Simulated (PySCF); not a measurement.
Someone meant to run M062X/def2-SVP (PySCF) on F₂Sn, charge -1, doublet, geometry from GFN2-xTB (such geometries of metal compounds can be far from the true shape) (a state made from the parent by changing its charge; the spin is typed, not shown lowest) (core potentials on Sn).

The PySCF input:
```python
from pyscf import gto, scf, dft

mol = gto.Mole()
mol.atom = '''
    Sn    0.01391959   -0.00751882    0.33026563
    F     0.87048971    1.67444647   -0.91807744
    F    -0.94782076   -1.63267523   -0.91673164
'''
mol.basis = 'def2-svp'
mol.ecp = {'Sn': 'def2-svp'}
mol.charge = -1
mol.spin = 1
mol.verbose = 3
mol.build()

mf = dft.UKS(mol)
mf.xc = 'm062x'
mf.max_cycle = 4
mf.kernel()
```

What the program printed (banner, timings and long lists left out):

```
SCF not converged.
SCF energy = -413.756017709159 after 4 cycles  <S^2> = 0.75769614  2S+1 = 2.0076814
```

### Question
Why isn't this the intended calculation, and what should change?

### Answer
max_cycle is too small for the SCF. The run doesn't converge: `SCF not converged.`. Mend: leave the default of 50.
```diff
 mf.xc = 'm062x'
-mf.max_cycle = 4
 mf.kernel()
```
The mended run converges to -413.75734 Eh.
